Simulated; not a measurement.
Reactions of BF2H4NSi, SMILES `FB(F)N[SiH3]`.

Calculated with an electronic-structure code (gas phase, PBE0-D4/def2-TZVP geometries, no zero-point term in ΔE). CCSD(T)/CBS is the MP2 limit (def2-TZVPP, def2-QZVPP) plus CCSD(T) − MP2 in def2-TZVPP, frozen cores. This one scheme is used for every species. Functionals use def2-TZVPP. def2 core potentials past Kr. For As, Ge, In outer-core shells are correlated without core-valence functions, which leaves a few kJ/mol of doubt a bond. Scalar relativity is left out up to krypton. Each species was taken in one conformer, which may not be the lowest.

| reaction | HF/CBS(def2) (eV) | B2PLYP (eV) | PBE0-D4 (eV) | r2SCAN-D4 (eV) |
| --- | --- | --- | --- | --- |
| `FB(F)N[SiH3]` + `C1[SiH2][AsH]1` → `[SiH3][As]1C[SiH2]1` + `NB(F)F` | 0.26 | 0.08 | -0.08 | 0.00 |
| `FB(F)N[SiH3]` + ethanol → `CCOB(F)F` + `N[SiH3]` | -0.26 | -0.22 | -0.18 | -0.22 |
| `FB(F)N[SiH3]` + dimethylamine → `CN(C)B(F)F` + `N[SiH3]` | -0.02 | -0.10 | -0.11 | -0.11 |
| `FB(F)N[SiH3]` + `C[O][GeH]([OH])[Cl]` → `C[O][GeH]([Cl])[O][SiH3]` + `NB(F)F` | -0.68 | -0.60 | -0.57 | -0.59 |
| `FB(F)N[SiH3]` + `O[AsH2]` → `[SiH3]O[AsH2]` + `NB(F)F` | -0.61 | -0.54 | -0.48 | -0.50 |
| `FB(F)N[SiH3]` + CH₃SH → `CSB(F)F` + `N[SiH3]` | 0.67 | 0.52 | 0.47 | 0.46 |
| `FB(F)N[SiH3]` + CH₃OH → `COB(F)F` + `N[SiH3]` | -0.25 | -0.22 | -0.17 | -0.21 |
| `FB(F)N[SiH3]` + H₂O → `OB(F)F` + `N[SiH3]` | -0.24 | -0.19 | -0.15 | -0.18 |
| `FB(F)N[SiH3]` + `[CH3][In]([OH])[F]` → `[CH3][In]([F])[O][SiH3]` + `NB(F)F` | -0.81 | -0.67 | -0.62 | -0.64 |
| `FB(F)N[SiH3]` + `C[NH][AlH][Cl]` → `[SiH3][NH][AlH][Cl]` + `CNB(F)F` | -0.16 | -0.16 | -0.17 | -0.16 |

Problem. Give the CCSD(T)/CBS values in the same order. (An estimate is asked.)

Solution. Computed: 0.02, -0.21, -0.11, -0.61, -0.50, 0.51, -0.19, -0.12, -0.66, -0.16 eV.

Largest T1 diagnostic: 0.016, for `[CH3][In]([OH])[F]`.

Wall times of runs on species here (3 to 13 atoms): PBE0-D4/def2-TZVPP single point (24 runs), 0.2 to 9.5 s each on 2 to 4 threads, plus one NVIDIA H100 GPU for one of the runs; PBE0-D4/def2-TZVP vibrational analysis (23 runs), 0.8 s to 4.2 min each on 2 to 4 threads, plus one NVIDIA H100 GPU for 2 of the runs. They ran on various AMD EPYC, Arm Neoverse and Intel Xeon processors (where recorded). Some hosts and some GPUs were shared, so the times are rough. The program was a development build.
